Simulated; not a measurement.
Reaction: KOH (SMILES [OH][K]) → KOH (parent SMILES [OH][K], triplet)
Each species at its own B3LYP-D3(BJ)/def2-TZVP minimum.

Property: adiabatic triplet-singlet gap (electronic), in kJ/mol. UHF or UKS for unpaired electrons; spin-orbit terms are left out. Correlated methods leave the cores frozen (noble-gas shells, and filled d and f shells in the p block). For potassium this freezes 3s and 3p too, whose correlation can matter for K–O bonds, so the coupled-cluster values lack that part. No relativity. CBS(X,Y): correlation extrapolated as X^-3, Hartree-Fock from the larger set. A bracket is a step between two methods taken in the basis named. The spin of HKO (parent SMILES [OH][K], triplet) was assumed, and the state is the lowest solution found for it. Its K–O distance is much longer than in the singlet, so the gap is largely the cost of breaking the K–O bond.

CCSD(T)/CBS(def2-TZVPP,def2-QZVPP) + [CCSDT(Q) - CCSD(T)]/def2-QZVPP + [CCSDTQ - CCSDT(Q)]/def2-SVP gives 343.5 kJ/mol.

Q: What does PBE/def2-TZVPD give here, and how do the other levels compare?

A: PBE gives 324.8 kJ/mol, 18.7 kJ/mol below it. Differences of the others: r2SCAN/def2-TZVPD -24.5; B3LYP/def2-TZVPD -29.5; PBE0/def2-TZVPD -37.2; CCSD(T)/CBS(def2-TZVPP,def2-QZVPP) 0.4 kJ/mol.
